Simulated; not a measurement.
Nudged elastic band run: Si20H10CF2

The input (input.yaml):

```yaml
crystal:
  lattice:
    - [7.67918, 0.0, 0.0]
    - [0.0, 7.67918, 0.0]
    - [0.0, 0.0, 19.254362]
  atoms:
    - { symbol: H, position: [0.409392, 0.0, 0.0519363] }
    - { symbol: H, position: [0.090608, 0.0, 0.0519363] }
    - { symbol: H, position: [0.909392, 0.0, 0.0519363] }
    - { symbol: H, position: [0.590608, 0.0, 0.0519363] }
    - { symbol: H, position: [0.409392, 0.5, 0.0519363] }
    - { symbol: H, position: [0.090608, 0.5, 0.0519363] }
    - { symbol: H, position: [0.909392, 0.5, 0.0519363] }
    - { symbol: H, position: [0.590608, 0.5, 0.0519363] }
    - { symbol: Si, position: [0.25, 0.0, 0.0968871] }
    - { symbol: Si, position: [0.75, 0.0, 0.0968871] }
    - { symbol: Si, position: [0.25, 0.5, 0.0968871] }
    - { symbol: Si, position: [0.75, 0.5, 0.0968871] }
    - { symbol: Si, position: [0.25002541, 0.25014129, 0.16286311] }
    - { symbol: Si, position: [0.75001538, 0.24982614, 0.16360295] }
    - { symbol: Si, position: [0.24998973, 0.74943157, 0.16987797] }
    - { symbol: Si, position: [0.74999005, 0.75028814, 0.17042985] }
    - { symbol: Si, position: [0.00108534, 0.24779481, 0.23074263] }
    - { symbol: Si, position: [0.49895354, 0.24769323, 0.23075454] }
    - { symbol: Si, position: [0.00045853, 0.75086468, 0.243539] }
    - { symbol: Si, position: [0.49951462, 0.75083877, 0.24353706] }
    - { symbol: Si, position: [0.0237182, 0.01529701, 0.30887293] }
    - { symbol: Si, position: [0.47627022, 0.01520944, 0.30891338] }
    - { symbol: Si, position: [0.00876662, 0.48303643, 0.30766442] }
    - { symbol: Si, position: [0.49118735, 0.48298758, 0.30763852] }
    - { symbol: Si, position: [0.24994894, 0.07257848, 0.3901742] }
    - { symbol: Si, position: [0.75000877, 0.08418382, 0.35715366] }
    - { symbol: Si, position: [0.24998952, 0.38807056, 0.37364649] }
    - { symbol: Si, position: [0.74995818, 0.41611425, 0.36676489] }
    - { symbol: H, position: [0.25003963, 0.48001852, 0.44210888] }
    - { symbol: H, position: [0.74991816, 0.47027651, 0.44128451] }
    - { symbol: C, position: [0.75004378, 0.12047055, 0.45186583] }
    - { symbol: F, position: [0.88785082, 0.14087072, 0.49041845] }
    - { symbol: F, position: [0.61200859, 0.14009769, 0.49036881] }
basis:
  ecutwfc: 500.0
kpoints:
  mp_grid: { grid: [2, 2, 1] }
hamiltonian:
  xc: r2scan
  pseudopotentials: { kind: paw, paw: { folder: soft_1 } }
scf:
  occupations: { method: gaussian, width: 0.02 }
  lower_state_search: "off"
neb:
  images: 5
  f_tol: 0.05
  initial_path: idpp
  max_iterations: 10
  constraints: [{ sites: [0, 1, 2, 3, 4, 5, 6, 7, 8, 9, 10, 11] }]
  final_atoms:
    - { symbol: H, position: [0.40939201, 0.0, 0.05193628] }
    - { symbol: H, position: [0.09060797, 0.0, 0.05193628] }
    - { symbol: H, position: [0.90939198, 0.0, 0.05193628] }
    - { symbol: H, position: [0.59060795, 0.0, 0.05193628] }
    - { symbol: H, position: [0.40939201, 0.49999998, 0.05193628] }
    - { symbol: H, position: [0.09060797, 0.49999998, 0.05193628] }
    - { symbol: H, position: [0.90939198, 0.49999998, 0.05193628] }
    - { symbol: H, position: [0.59060795, 0.49999998, 0.05193628] }
    - { symbol: Si, position: [0.24999999, 0.0, 0.09688714] }
    - { symbol: Si, position: [0.74999997, 0.0, 0.09688714] }
    - { symbol: Si, position: [0.24999999, 0.49999998, 0.09688714] }
    - { symbol: Si, position: [0.74999997, 0.49999998, 0.09688714] }
    - { symbol: Si, position: [0.2499547, 0.24981266, 0.16361843] }
    - { symbol: Si, position: [0.7499893, 0.2501229, 0.16285216] }
    - { symbol: Si, position: [0.24993275, 0.75025956, 0.17044251] }
    - { symbol: Si, position: [0.7499857, 0.74941124, 0.16987522] }
    - { symbol: Si, position: [-0.00113515, 0.24760066, 0.23075702] }
    - { symbol: Si, position: [0.50106881, 0.24768181, 0.23073213] }
    - { symbol: Si, position: [-0.00053988, 0.75057206, 0.2435687] }
    - { symbol: Si, position: [0.50043971, 0.7506549, 0.24353292] }
    - { symbol: Si, position: [-0.02382337, 0.01502014, 0.30888298] }
    - { symbol: Si, position: [0.52391093, 0.01511299, 0.3087854] }
    - { symbol: Si, position: [-0.00896723, 0.48274779, 0.3077167] }
    - { symbol: Si, position: [0.50872033, 0.48286103, 0.30767256] }
    - { symbol: Si, position: [0.25008932, 0.08381992, 0.35702841] }
    - { symbol: Si, position: [0.74986431, 0.072246, 0.39016811] }
    - { symbol: Si, position: [0.24994103, 0.41578289, 0.36676338] }
    - { symbol: Si, position: [0.74973011, 0.38772513, 0.37369543] }
    - { symbol: H, position: [0.24987428, 0.46984124, 0.44132673] }
    - { symbol: H, position: [0.74929144, 0.47952804, 0.44217711] }
    - { symbol: C, position: [1.2505851, 0.11983024, 0.45172386] }
    - { symbol: F, position: [1.38870642, 0.14001295, 0.49009589] }
    - { symbol: F, position: [1.11304527, 0.1393443, 0.49047059] }
  order_check: false
```

Launched with:

```bash
$ dft run input.yaml --threads 4 --pin off --max-ram 10240MiB --backend cpu --events-out ev --progress --plain --runs-dir out
```

Output, in part (warnings, iteration lines):

```
NEB end point (image 0): max|allowed force component| = 1.522e-2 eV/Å (the criterion of neb.relax_end_points is 1.000e-2)
NEB end point (image 6): max|allowed force component| = 1.968e-2 eV/Å (the criterion of neb.relax_end_points is 1.000e-2)
NEB iter   1: max|band force component| = 2.024e0 eV/Å  barrier→ = 2.3693 eV  barrier← = 2.3692 eV  Δτ_max = 0.1998 Å  (98 SCF iters)
NEB iter   2: max|band force component| = 1.178e0 eV/Å  barrier→ = 1.9398 eV  barrier← = 1.9398 eV  Δτ_max = 0.2000 Å  (70 SCF iters)
NEB iter   3: max|band force component| = 1.025e0 eV/Å  barrier→ = 1.8326 eV  barrier← = 1.8326 eV  Δτ_max = 0.2000 Å  (72 SCF iters)
NEB iter   4: max|band force component| = 1.144e0 eV/Å  barrier→ = 1.8216 eV  barrier← = 1.8215 eV  Δτ_max = 0.2000 Å  (58 SCF iters)
NEB iter   5: max|band force component| = 1.453e0 eV/Å  barrier→ = 1.5882 eV  barrier← = 1.5882 eV  Δτ_max = 0.1025 Å  (51 SCF iters)
NEB iter   6: max|band force component| = 7.712e-1 eV/Å  barrier→ = 1.3971 eV  barrier← = 1.3971 eV  Δτ_max = 0.0510 Å  (49 SCF iters)
NEB iter   7: max|band force component| = 5.233e-1 eV/Å  barrier→ = 1.3051 eV  barrier← = 1.3051 eV  Δτ_max = 0.1028 Å  (46 SCF iters)
NEB iter   8: max|band force component| = 9.535e-1 eV/Å  barrier→ = 1.1841 eV  barrier← = 1.1841 eV  Δτ_max = 0.0521 Å  (48 SCF iters)
NEB iter   9: max|band force component| = 5.432e-1 eV/Å  barrier→ = 1.0947 eV  barrier← = 1.0946 eV  Δτ_max = 0.1025 Å  (45 SCF iters)
NEB iter  10: max|band force component| = 6.519e-1 eV/Å  barrier→ = 0.9170 eV  barrier← = 0.9169 eV  Δτ_max = 0.2000 Å  (45 SCF iters)
Error: NEB band did not converge after 10 iterations: max|band force component| = 6.52e-1 eV/Å (threshold 5.0e-2); raise `neb.max_iterations` in a new run, which can start from the last band evaluated (`neb.initial_path`, with `crystal.atoms` and `neb.final_atoms` set to its first and last images), …
```

It did not converge within its limit. The band didn't meet its force threshold, so its energies are provisional: the largest band force was still 0.65 eV/Å, and over the last iterations the top moved between 0.92 and 1.18 eV. Limits of this set-up: coarse k mesh, thin slab, slab without dipole correction, no dispersion correction for a molecule that may bind weakly, a typed lattice constant that wasn't relaxed here.

Final band (atoms are numbered from 1 in the order of the input):

| image | path coordinate (Å) | energy (eV) | Si26–C31 (Å) | Si25–C31 (Å) |
| --- | --- | --- | --- | --- |
| 0 | 0.00 | 0.00 | 1.84 | 4.04 |
| 1 | 1.56 | 0.02 | 1.85 | 3.78 |
| 2 | 3.12 | 0.29 | 2.04 | 2.86 |
| 3 | 4.60 | 0.92 | 3.02 | 2.26 |
| 4 | 6.08 | 0.33 | 3.60 | 1.84 |
| 5 | 7.57 | 0.09 | 3.79 | 1.86 |
| 6 | 9.08 | 0.00 | 4.03 | 1.84 |

The run took 38 min on 4 threads of Arm Neoverse V2 (shared host), peak memory 7.2 GiB.
